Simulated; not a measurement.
K4+, configuration [Ne] 3s2 3p3 (the NIST ground configuration). Method: Dirac Kohn-Sham, PBE, spin-unpolarised, spherical densities, point nucleus; open shells fill j = l - 1/2 first; computed with a radial shooting solver on a logarithmic mesh with Libxc functionals.

Normalised radial functions P(r) = r R(r) (large component), r in bohr:

r	2p3/2
0.003791	0.0030
0.004819	0.0049
0.006078	0.0076
0.007726	0.0121
0.009822	0.0192
0.01249	0.0302
0.01587	0.0472
0.02018	0.0732
0.02545	0.1108
0.03235	0.1679
0.04113	0.2501
0.05228	0.3651
0.06646	0.5196
0.08449	0.7164
0.1074	0.9501
0.1355	1.1933
0.1722	1.4276
0.2189	1.5928
0.2783	1.6320
0.3538	1.5086
0.4497	1.2313
0.5672	0.8766
0.721	0.5151
0.9166	0.2428
1.165	0.0868
1.481	0.0219
1.883	0.0035
2.375	0.0004
3.019	0.0000
3.838	0.0000
4.879	0.0000

2p3/2: eigenvalue -342.81 eV, 0 radial nodes, <r> = 0.350 bohr, 90 % of the charge inside 0.578 bohr.

Run time: the run behind this took 0.18 s of wall time on one thread (processor not recorded).
